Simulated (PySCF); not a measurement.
Molfile (atoms numbered from 1):
```
C12H11N
     RDKit          3D

 24 25  0  0  0  0  0  0  0  0999 V2000
   -3.3283   -0.0278   -0.7581 C   0  0  0  0  0  0  0  0  0  0  0  0
   -2.8102   -1.3058   -0.9502 C   0  0  0  0  0  0  0  0  0  0  0  0
   -1.5906   -1.6601   -0.3719 C   0  0  0  0  0  0  0  0  0  0  0  0
   -0.8735   -0.7461    0.4046 C   0  0  0  0  0  0  0  0  0  0  0  0
    0.4558   -1.1150    1.0173 C   0  0  0  0  0  0  0  0  0  0  0  0
    1.6000   -0.3000    0.4718 C   0  0  0  0  0  0  0  0  0  0  0  0
    1.9107   -0.2933   -0.8916 C   0  0  0  0  0  0  0  0  0  0  0  0
    2.9729    0.4806   -1.3431 C   0  0  0  0  0  0  0  0  0  0  0  0
    3.6904    1.2344   -0.4123 C   0  0  0  0  0  0  0  0  0  0  0  0
    3.4060    1.2465    0.8852 N   0  0  0  0  0  0  0  0  0  0  0  0
    2.3898    0.4982    1.3054 C   0  0  0  0  0  0  0  0  0  0  0  0
   -1.4028    0.5377    0.5876 C   0  0  0  0  0  0  0  0  0  0  0  0
   -2.6196    0.8939    0.0144 C   0  0  0  0  0  0  0  0  0  0  0  0
   -4.2830    0.2527   -1.2094 H   0  0  0  0  0  0  0  0  0  0  0  0
   -3.3569   -2.0347   -1.5534 H   0  0  0  0  0  0  0  0  0  0  0  0
   -1.1903   -2.6669   -0.5225 H   0  0  0  0  0  0  0  0  0  0  0  0
    0.6492   -2.1857    0.8431 H   0  0  0  0  0  0  0  0  0  0  0  0
    0.4135   -0.9806    2.1103 H   0  0  0  0  0  0  0  0  0  0  0  0
    1.3139   -0.8855   -1.5915 H   0  0  0  0  0  0  0  0  0  0  0  0
    3.2428    0.5062   -2.4010 H   0  0  0  0  0  0  0  0  0  0  0  0
    4.5318    1.8580   -0.7366 H   0  0  0  0  0  0  0  0  0  0  0  0
    2.1769    0.5251    2.3822 H   0  0  0  0  0  0  0  0  0  0  0  0
   -0.8468    1.2675    1.1829 H   0  0  0  0  0  0  0  0  0  0  0  0
   -3.0188    1.8991    0.1695 H   0  0  0  0  0  0  0  0  0  0  0  0
  1  2  2  0
  2  3  1  0
  3  4  2  0
  4  5  1  0
  5  6  1  0
  6  7  1  0
  7  8  2  0
  8  9  1  0
  9 10  2  0
 10 11  1  0
  4 12  1  0
 12 13  2  0
 13  1  1  0
 11  6  2  0
  1 14  1  0
  2 15  1  0
  3 16  1  0
  5 17  1  0
  5 18  1  0
  7 19  1  0
  8 20  1  0
  9 21  1  0
 11 22  1  0
 12 23  1  0
 13 24  1  0
M  END
```

A single conformation, equivalent nuclei averaged, relativity neglected, no solvent model. PBE0-D3(BJ)/def2-SVP geometry; NMR shieldings at B97-2/pcSseg-1/GIAO; PySCF.

Referencing at the same level of theory: ¹³C (σ = 183.69 ppm) and ¹H (σ = 31.38 ppm) vs TMS; ¹⁵N (σ = 262.91 ppm) vs NH3.

```json
{"atoms": "H22", "nucleus": "¹H", "count": "1", "δ (ppm)": "8.66"}
{"atoms": "C6", "nucleus": "¹³C", "count": "1", "δ (ppm)": "?"}
{"atoms": "C4", "nucleus": "¹³C", "count": "1", "δ (ppm)": "144.3"}
{"atoms": "H19", "nucleus": "¹H", "count": "1", "δ (ppm)": "7.30"}
{"atoms": "N10", "nucleus": "¹⁵N", "count": "1", "δ (ppm)": "352.8"}
{"atoms": "C8", "nucleus": "¹³C", "count": "1", "δ (ppm)": "125.3"}
{"atoms": "H21", "nucleus": "¹H", "count": "1", "δ (ppm)": "?"}
{"atoms": "C1", "nucleus": "¹³C", "count": "1", "δ (ppm)": "129.0"}
{"atoms": "C2/C13", "nucleus": "¹³C", "count": "2", "δ (ppm)": "131.1"}
{"atoms": "C7", "nucleus": "¹³C", "count": "1", "δ (ppm)": "?"}
{"atoms": "C5", "nucleus": "¹³C", "count": "1", "δ (ppm)": "?"}
{"atoms": "C11", "nucleus": "¹³C", "count": "1", "δ (ppm)": "?"}
{"atoms": "H14", "nucleus": "¹H", "count": "1", "δ (ppm)": "7.26"}
{"atoms": "C3/C12", "nucleus": "¹³C", "count": "2", "δ (ppm)": "?"}
{"atoms": "H16/H23", "nucleus": "¹H", "count": "2", "δ (ppm)": "7.22"}
{"atoms": "H17/H18", "nucleus": "¹H", "count": "2", "δ (ppm)": "3.71"}
{"atoms": "H15/H24", "nucleus": "¹H", "count": "2", "δ (ppm)": "7.34"}
{"atoms": "C9", "nucleus": "¹³C", "count": "1", "δ (ppm)": "150.6"}
{"atoms": "H20", "nucleus": "¹H", "count": "1", "δ (ppm)": "7.01"}
```

Fill in the missing shifts.

Answers


- C11: 151.6 ppm, aromatic CH next to a ring nitrogen; the adjacent pyridine-type nitrogen withdraws density from it
- C6: 139.5 ppm, substituted aromatic carbon
- C7: 139.4 ppm, aromatic CH; the aromatic region
- C3/C12: 132.0 ppm, aromatic CH; the aromatic region
- C5: 41.6 ppm, sp3 CH2 on an aromatic ring; a saturated carbon with 2 carbon neighbours and no heteroatom attached
- H21: 8.55 ppm, hydrogen on an aromatic CH next to a ring nitrogen; ring current plus the neighbouring ring nitrogen

Shifts are as computed. Against solution values, carbons near 30 ppm lie about +1 ppm off and those near 130 ppm about +2 ppm. Of 1309 compounds with measured shifts, 239 miss one by over three times the rms of a fit or turn the order of signals round; such compounds aren't used in these exercises. Experimental scales use liquid or dissolved standards, which lie at an offset from isolated NH3 (liquid NH3: subtract about 20 ppm). Unscaled 15N shifts of sp2 nitrogen come out 20 to 40 ppm too high even then.

Run time: the B97-2/pcSseg-1 NMR shielding run behind this (24 atoms in its input) took 61 s of wall time on 2 threads of Intel Xeon Platinum 8259CL, with a peak memory of 2.4 GiB. The host was shared with other jobs.
